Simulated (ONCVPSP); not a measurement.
# No (Z = 102), ONCV: configuration errors across variants

nobelium, optimised norm-conserving Vanderbilt (ONCV), made with ONCVPSP 4.0.1 (PBE, scalar-relativistic). Core [Rn], reference 5f14 7s2. Waves: 7s: rc 3.35 bohr, ncon 3, nbas 7, qcut 2.5 1/bohr, 2 projectors, debl 3.2 Ha; p scattering state at 0.1 Ha: rc 3.05 bohr, ncon 4, nbas 8, qcut 2.9 1/bohr, 1 projector; d scattering state at 0.28 Ha: rc 3.45 bohr, ncon 3, nbas 8, qcut 3 1/bohr, 2 projectors, debl 1.8 Ha; 5f: rc 1.40 bohr, ncon 4, nbas 9, qcut 10.4 1/bohr, 2 projectors, debl 3.3 Ha. Local part: polynomial inside 1.25 bohr (lpopt 5, dvloc0 6 Ha). Core correction: Teter function, fcfact 3.25, rcfact 1.2.

In the d channel the program set the typed energies aside and used -0.009, 1.791 Ha.

All-electron excitation energies from the reference (eV): (1) 5f14 7s1 6.885; (2) 5f14 7s0 19.825; (3) 5f13 7s0 48.537; (4) 5f14 7s1.5 2.734.

A true bound ghost makes a file unfit for plane-wave use even where its test errors are small: the radial tests pick states by their node count and pass the ghost by.

Errors AE − PS in meV (a dash: test not solved or not reliable):

```
      change  (1)   (2)   (3)   (4)  bound ghosts  GHOST(+) flags above zero
        base  +16  +112  -574  +1.8          s, p                       s, d
 f: qcut 6.7  +16  +114  -550  +1.9          s, p                       s, d
 f: qcut 8.2  +16  +113  -561  +1.8          s, p                       s, d
 f: qcut 9.3  +16  +112  -569  +1.8          s, p                       s, d
f: qcut 10.5  +16  +112  -574  +1.8          s, p                       s, d
f: qcut 12.8  +16  +111  -582  +1.8          s, p                       s, d
f: qcut 13.7  +15  +111  -582  +1.8          s, p                       s, d
```

(1) Give the same row for: f: qcut 15.2.

## Answers

(1) +15, +110, -585, +1.8; bound ghosts: s, p; GHOST(+) flags above zero: s, d.

Timing: 7 timed runs behind this took 6.3 to 6.5 s of wall time each (median 6.4 s), on one thread (processor not recorded).
